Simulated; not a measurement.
Results of a calculation; reference values are marked as such.
Task: Cf LXXXII, 17 electrons, occupied as [Ne] 3s2 3p5 (the NIST ground configuration). Level of theory: non-relativistic Kohn-Sham, LB94 model potential, spin-polarised, spherical densities, point nucleus; open shells are filled with parallel spins first (spin-orbit coupling, left out, can overturn this in heavy ions); relativity is left out, which matters for an element this heavy (a radial shooting solver on a logarithmic mesh with Libxc functionals). Some entries of the table are withheld. Estimate them.

orbital  occ.  eigenvalue (Ry)  <1/r> (bohr^-1)  <r> (bohr)
1s up       1        -8978.837            97.49     0.01541
1s down     1        -8978.834            97.49     0.01541
2s up       1        -2006.883            23.43         (1)
2s down     1        -2006.810            23.43         (2)
2p up       3        -1968.208            23.43     0.05363
2p down     3        -1967.946            23.43     0.05364
3s up       1        -832.6610            9.922      0.1492
3s down     1        -831.9682            9.924      0.1492
3p up       3        -817.1858            9.898      0.1401
3p down     2        -816.5827            9.904      0.1401

Result: 
(1) 2s up <r> (bohr): 0.06367
(2) 2s down <r> (bohr): 0.06367

The calculation behind this took 0.11 s (wall time) on one thread (processor not recorded).
